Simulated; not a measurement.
Molecule: CH₃Cd, charge 1, multiplicity 1. SMILES: [Cd+][CH3]
Geometry from a B3LYP-D3(BJ)/def2-TZVP optimisation:
```xyz
5

Cd    -0.2535    -0.1512    -0.2064
C      1.2957     0.7729     1.0550
H      1.7547    -0.0834     1.5369
H      0.7190     1.4180     1.7089
H      1.9194     1.2861     0.3312
```
Charge +1, spin multiplicity 1.

Wanted: vertical ionisation energy to the doublet, in eV. Set-up: six Cartesian d functions in 6-31G* and its kin unless marked 5d; LANL2DZ with its own core potentials from Na on; spin-orbit terms left out; UHF or UKS for open shells; def2 sets with scalar-relativistic core potentials past Kr; each state is the SCF solution reached for its charge and spin; no dispersion term unless named. First-principles rows: single points at B3LYP-D3(BJ) geometries. The spin state of an ion or metal species was assumed, not searched.

```tsv
species	coefficient	E at B3LYP/6-31G* with LANL2DZ past Ar, Eh	E at B3LYP/def2-TZVPD, Eh
charge 2, doublet	+1	-87.08496	-206.84330
charge 1, singlet	-1	-87.67555	-207.45447
```

 1 Eh = 27.2114 eV.

Problem. Compute it at each level from the table.

Solution. 
- B3LYP/6-31G* with LANL2DZ past Ar: the sum of coefficient times E is 0.59059 Eh, or 16.071 eV. Result: 16.07 eV.
- B3LYP/def2-TZVPD: the sum of coefficient times E is 0.61117 Eh, or 16.631 eV. Result: 16.63 eV.
